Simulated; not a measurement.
Reactions of `C[O][GeH]([CH3])[SH]`.

Program: an electronic-structure code. Geometries: PBE0-D4/def2-TZVP. ΔE: electronic, gas phase. CCSD(T)/CBS adds triple-zeta CCSD(T) − MP2 to the extrapolated MP2 energy (def2 sets, frozen cores). This one scheme is used for every species, atoms too. DFT in def2-TZVPP. B3LYP here is the variant with VWN-RPA as its local correlation; programs differ in this. No spin–orbit coupling; open shells (•) take unrestricted orbitals. Spin–orbit coupling would lower the free atoms: a little for C, O, S; clearly for Ge. def2 core potentials past Kr. For Ge, In, Sn outer-core shells are correlated without core-valence functions, so the limit isn't a true one: a few kJ/mol of doubt a bond, and 10 to 20 or more in all where bonds break to atoms. Scalar relativity is left out up to krypton. One conformer a species, not always the lowest.

```json
{"reaction": "`C[O][GeH]([CH3])[SH]` + `C=C(N)[SiH3]` → `C[O][GeH]([CH3])[SiH3]` + `C=C(N)S`", "CCSD(T)/CBS(def2) (eV)": "0.87"}
{"reaction": "`C[O][GeH]([CH3])[SH]` + tert-butylamine → `C[O][GeH]([CH3])[NH]C(C)(C)C` + H₂S", "CCSD(T)/CBS(def2) (eV)": "?"}
{"reaction": "`C[O][GeH]([CH3])[SH]` + `[SH][SnH]([Cl])[Cl]` → `[CH3][GeH]([SH])[Cl]` + `C[O][SnH]([SH])[Cl]`", "CCSD(T)/CBS(def2) (eV)": "0.16"}
{"reaction": "`C[O][GeH]([CH3])[SH]` → CH₄ + `C[O][Ge][SH]`", "CCSD(T)/CBS(def2) (eV)": "0.40"}
{"reaction": "`C[O][GeH]([CH3])[SH]` + CH₃OH → `C[O][GeH]([SH])[O]C` + CH₄", "CCSD(T)/CBS(def2) (eV)": "?"}
{"reaction": "`C[O][GeH]([CH3])[SH]` → `[CH3][GeH][SH]`• + `C[O]`•", "CCSD(T)/CBS(def2) (eV)": "?"}
{"reaction": "`C[O][GeH]([CH3])[SH]` + `CC(C)(C)[NH][In]([F])[F]` → `C[O][GeH]([CH3])[NH]C(C)(C)C` + `[F][In]([F])[SH]`", "CCSD(T)/CBS(def2) (eV)": "-0.30"}
{"reaction": "`C[O][GeH]([CH3])[SH]` + `[SiH3]BCl` → `[CH3][GeH2][SH]` + `COB([SiH3])Cl`", "CCSD(T)/CBS(def2) (eV)": "-1.11"}
{"reaction": "`C[O][GeH]([CH3])[SH]` → 2 C• + Ge• + 8 H• + O• + S•", "CCSD(T)/CBS(def2) (eV)": "47.32"}
{"reaction": "`C[O][GeH]([CH3])[SH]` + HCl → `[CH3][GeH]([SH])[Cl]` + CH₃OH", "CCSD(T)/CBS(def2) (eV)": "-0.42"}
```

(1) Fill in the missing values. (Best estimate.)

Largest T1 diagnostic: 0.019, for `C[O]`•.

Answers

(1) Computed: `C[O][GeH]([CH3])[SH]` + tert-butylamine → `C[O][GeH]([CH3])[NH]C(C)(C)C` + H₂S: +0.38 eV; `C[O][GeH]([CH3])[SH]` + CH₃OH → `C[O][GeH]([SH])[O]C` + CH₄: -0.52 eV; `C[O][GeH]([CH3])[SH]` → `[CH3][GeH][SH]`• + `C[O]`•: +4.29 eV.

Wall times of runs on species here (2 to 26 atoms): PBE0-D4/def2-TZVPP single point (22 runs), 0.2 to 13 s each on 2 to 6 threads, plus one NVIDIA H100 GPU for 4 of the runs; CCSD(T)/def2-TZVPP single point (22 runs), 0.25 s to 10 min each on 2 to 6 threads, plus one NVIDIA H100 GPU for 9 of the runs; PBE0-D4/def2-TZVP relaxation (22 runs), 0.6 to 66 s each on 2 to 6 threads, plus one NVIDIA H100 GPU for 7 of the runs; PBE0-D4/def2-TZVP vibrational analysis (17 runs), 1.5 s to 5.1 min each on 2 to 4 threads, plus one NVIDIA H100 GPU for 3 of the runs. They ran on various AMD EPYC and Arm Neoverse processors (where recorded). Some hosts and some GPUs were shared with other jobs. The program was a development build.
